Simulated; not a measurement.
The first iterations of a band of GeH4O + H2S (9 atoms, charge 0, multiplicity 1).

Theory: RKS PBE0-D4/def2-SVP.

```
movable images  : 5
climbing image  : yes
spring          : 5.0 eV/Å²
optimiser       : quadratic models (default)
start path      : through a guess of the saddle point
force threshold : 0.05 eV/Å
iteration limit : 60
end points      : relaxed
```

First end point:

```xyz
9
Properties=species:S:1:pos:R:3
Ge -0.064 -0.444 -0.152
H 0.185 -0.863 1.309
H 1.235 -0.312 -0.947
O -0.800 1.196 -0.204
H -1.705 1.212 0.126
H -1.040 -1.432 -0.824
S 1.798 2.563 1.334
H 1.267 2.246 2.533
H 0.624 2.333 0.689
```

Last end point:

```xyz
9
Properties=species:S:1:pos:R:3
Ge -0.516 0.446 -0.121
H 3.105 -0.452 1.756
H 0.795 0.079 -0.822
O -1.329 1.519 -1.282
H -2.148 1.888 -0.933
H -1.394 -0.762 0.249
S -0.158 1.480 1.820
H 0.693 2.388 1.292
H 2.451 -0.087 1.904
```

| iteration | highest image above the first end (eV) | largest band force component (eV/Å) |
| --- | --- | --- |
| 1 | 4.655 | 14.160 |
| 2 | 2.671 | 4.822 |
| 3 | 2.247 | 2.422 |
| 4 | 2.132 | 1.082 |
| 5 | 2.111 | 0.874 |
| 6 | 2.053 | 0.789 |
| 7 | 1.951 | 10.948 |
| 8 | 1.639 | 5.515 |
| 9 | 1.156 | 1.833 |
| 10 | 0.807 | 0.666 |
| 11 | 0.755 | 1.288 |
| 12 | 0.699 | 0.960 |

Question: Does the band converge within its limit, and where does its top end?

Answer: It converged. It ended after 38 iterations with the highest image 1.950 eV above the first end. Beside the main top the profile has a ripple of under 15 meV (maxima at images 2, 4), which may be a very shallow well or noise. Neighbouring images differ by up to 1.9 eV, so the band resolves the path poorly. A vibrational analysis at the climbing image gives one clearly imaginary mode, 1186i cm⁻¹: a first-order saddle point. The orbitals stay closed-shell, which can raise the energy where a bond breaks towards radicals; this wasn't checked here.

Run time: 8.4 min on 2 threads of Intel(R) Xeon(R) Platinum 8259CL CPU @ 2.50GHz (Skylake/Cascade Lake), with other jobs on the host, peak memory 0.25 GiB.
